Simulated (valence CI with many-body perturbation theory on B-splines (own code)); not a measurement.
**Level structure of Ds78+**

Calculated by configuration interaction combined with many-body perturbation theory (CI+MBPT): four valence electrons over a frozen Dirac-Fock core [Ar] 3d10, a basis of 11 s, 11 p, 9 d, 7 f, 5 g, 2 h, 1 i functions for each j, with the one-electron correlation potential Σ1 (screened to all orders), the two-electron term Σ2, the three-electron term Σ3, Breit, model QED; selected single and double excitations, second order for the rest (own B-spline code, finite nucleus).

The last digits are not significant, and no measured levels were compared; by estimate large intervals hold to a few tenths of a per cent, small ones and those within an open d or f shell to about a per cent.

Levels 1 to 45 of 76, with energies above the lowest level, (4s^2 4p1/2^2) J=0. "Leading %" is the weight of the configuration and term that name the level; weights of strongly mixed levels are sums over their largest components and can fall short. In the jj column 3d3/2^4 stands for four electrons in 3d with j = 3/2. Lifetimes count E1, E2, E3, M1 and M2 decay at the calculated energies, and are blank where another channel may lead or the interval is too uncertain; long ones can be off by a factor of two.

```
No.  Configuration  Term  J  E (eV)  Leading %      g    Second component  Lifetime                    Leading jj
  1        4s2 4p2    3P  0     0.0         67            33 % 4s2 4p2 1S                    4s^2 4p1/2^2 (100 %)
  2        4s2 4p2    3P  1   850.0        100  1.489                        302 ps      4s^2 4p1/2 4p3/2 (100 %)
  3        4s2 4p2    1D  2   856.8         66  1.154     34 % 4s2 4p2 3P   1.20 ns      4s^2 4p1/2 4p3/2 (100 %)
  4         4s 4p3   3P°  2  1054.7         49  1.497     24 % 4s 4p3 5S°   11.0 ps       4s 4p1/2^2 4p3/2 (99 %)
  5         4s 4p3   1P°  1  1078.5         30  1.119     28 % 4s 4p3 3D°   66.4 fs       4s 4p1/2^2 4p3/2 (94 %)
  6      4s2 4p 4d   3F°  2  1136.8         75  0.750  20 % 4s2 4p 4d 1D°   14.5 ps      4s^2 4p1/2 4d3/2 (100 %)
  7      4s2 4p 4d   3D°  1  1171.4         48  0.840  30 % 4s2 4p 4d 1P°   20.7 fs       4s^2 4p1/2 4d3/2 (94 %)
  8      4s2 4p 4d   3P°  2  1310.5         48  1.279  35 % 4s2 4p 4d 3D°    441 fs       4s^2 4p1/2 4d5/2 (99 %)
  9      4s2 4p 4d   3F°  3  1313.0         47  1.099  31 % 4s2 4p 4d 1F°    531 fs      4s^2 4p1/2 4d5/2 (100 %)
 10      4s 4p2 4d    3D  1  1343.7         48  0.471   34 % 4s 4p2 4d 5F   5.18 ps      4s 4p1/2^2 4d3/2 (100 %)
 11      4s 4p2 4d    3D  2  1351.2         30  1.101   15 % 4s 4p2 4d 3F   4.97 ps       4s 4p1/2^2 4d3/2 (99 %)
 12      4s 4p2 4d    3D  3  1513.0         39  1.326   16 % 4s 4p2 4d 5D    527 fs       4s 4p1/2^2 4d5/2 (98 %)
 13      4s 4p2 4d    3D  2  1527.1         26  1.040   24 % 4s 4p2 4d 3F    486 fs       4s 4p1/2^2 4d5/2 (99 %)
 14      4s2 4p 4f    3G  3  1611.7         73  0.811   19 % 4s2 4p 4f 1F    688 fs      4s^2 4p1/2 4f5/2 (100 %)
 15      4s2 4p 4f    3F  2  1623.5         45  0.878   32 % 4s2 4p 4f 1D    717 fs       4s^2 4p1/2 4f5/2 (99 %)
 16      4s2 4p 4f    3D  3  1669.2         53  1.192   30 % 4s2 4p 4f 3F   1.21 ps       4s^2 4p1/2 4f7/2 (99 %)
 17      4s2 4p 4f    3G  4  1670.0         42  1.071   32 % 4s2 4p 4f 1G   1.53 ps      4s^2 4p1/2 4f7/2 (100 %)
 18        4s2 4p2    3P  2  1713.4         65  1.315     34 % 4s2 4p2 1D   22.8 ps           4s^2 4p3/2^2 (99 %)
 19        4s2 4p2    1S  0  1728.7         67            32 % 4s2 4p2 3P   64.6 ps           4s^2 4p3/2^2 (99 %)
 20      4s 4p2 4f   3F°  2  1819.2         46  0.647  31 % 4s 4p2 4f 5G°    548 fs      4s 4p1/2^2 4f5/2 (100 %)
 21      4s 4p2 4f   3F°  3  1822.3         30  1.048  14 % 4s 4p2 4f 3G°    655 fs       4s 4p1/2^2 4f5/2 (99 %)
 22      4s 4p2 4f   3F°  4  1873.3         40  1.243  17 % 4s 4p2 4f 5D°   1.38 ps      4s 4p1/2^2 4f7/2 (100 %)
 23      4s 4p2 4f   3F°  3  1880.4         26  1.013  23 % 4s 4p2 4f 3G°   1.21 ps       4s 4p1/2^2 4f7/2 (99 %)
 24         4s 4p3   3D°  2  1894.8         49  1.548     48 % 4s 4p3 5S°    166 fs       4s 4p1/2 4p3/2^2 (98 %)
 25         4s 4p3   3D°  3  1911.8         98  1.314                        197 fs       4s 4p1/2 4p3/2^2 (98 %)
 26         4s 4p3   3P°  0  1920.1         95          5 % 4s2 4p 4d 3P°   87.9 fs       4s 4p1/2 4p3/2^2 (95 %)
 27         4s 4p3   3P°  1  1935.2         36  1.302     24 % 4s 4p3 3S°   48.7 fs       4s 4p1/2 4p3/2^2 (95 %)
 28         4s 4p3   1D°  2  1936.2         71  1.083     14 % 4s 4p3 3D°   37.7 fs       4s 4p1/2 4p3/2^2 (92 %)
 29         4s 4p3   3S°  1  1939.1         30  1.326     30 % 4s 4p3 3P°   30.7 fs       4s 4p1/2 4p3/2^2 (99 %)
 30      4s2 4p 4d   3D°  2  2016.0         49  1.049  20 % 4s2 4p 4d 1D°   23.1 fs       4s^2 4p3/2 4d3/2 (91 %)
 31      4s2 4p 4d   3F°  3  2018.0         51  1.065  38 % 4s2 4p 4d 1F°   36.1 fs       4s^2 4p3/2 4d3/2 (98 %)
 32      4s2 4p 4d   3P°  0  2019.4         95             5 % 4s 4p3 3P°   29.1 fs       4s^2 4p3/2 4d3/2 (95 %)
 33      4s2 4p 4d   3P°  1  2019.5         53  1.080  37 % 4s2 4p 4d 3D°   27.5 fs       4s^2 4p3/2 4d3/2 (95 %)
 34            4p4    3P  2  2139.1         58  1.302         28 % 4p4 1D   47.4 fs        4p1/2^2 4p3/2^2 (86 %)
 35      4s2 4p 4d   3F°  4  2153.6         99  1.237                        115 ps       4s^2 4p3/2 4d5/2 (99 %)
 36            4p4    1S  0  2153.9         54                28 % 4p4 3P   48.8 fs        4p1/2^2 4p3/2^2 (83 %)
 37      4s2 4p 4d   1D°  2  2164.0         44  1.211  43 % 4s2 4p 4d 3P°    680 fs       4s^2 4p3/2 4d5/2 (99 %)
 38      4s 4p2 4d    5D  1  2177.0         48  1.096   24 % 4s 4p2 4d 5F   1.42 ps  4s 4p1/2 4p3/2 4d3/2 (100 %)
 39      4s 4p2 4d    5D  0  2177.7         76          12 % 4s 4p2 4d 3P    303 fs   4s 4p1/2 4p3/2 4d3/2 (91 %)
 40      4s 4p2 4d    5F  2  2178.2         42  1.061   16 % 4s 4p2 4d 3F    198 fs   4s 4p1/2 4p3/2 4d3/2 (94 %)
 41      4s2 4p 4d   3D°  3  2182.6         67  1.214  31 % 4s2 4p 4d 1F°    259 fs       4s^2 4p3/2 4d5/2 (98 %)
 42      4s 4p2 4d    5F  3  2183.1         40  1.108   35 % 4s 4p2 4d 3F    880 fs   4s 4p1/2 4p3/2 4d3/2 (99 %)
 43      4s2 4p 4d   1P°  1  2189.1         61  1.072  27 % 4s2 4p 4d 3P°    385 fs       4s^2 4p3/2 4d5/2 (99 %)
 44      4s 4p2 4d    3G  4  2198.4         33  1.134   21 % 4s 4p2 4d 1G   5.51 ps   4s 4p1/2 4p3/2 4d3/2 (98 %)
 45      4s 4p2 4d    3F  2  2210.6         61  0.926   11 % 4s 4p2 4d 3P   50.1 fs   4s 4p1/2 4p3/2 4d3/2 (96 %)
```

The ionisation energy to 4s2 4p 2P°_1/2 of the next ion comes out as 7237.3 eV (NIST: 7230 ± 120 eV (theoretical)). All 76 levels together are meant to be complete up to 2463.1 eV.

Cost: the calculation behind this needed 3 min of wall time on one thread of Arm Neoverse V2. The host was shared with other jobs, which can slow a run.
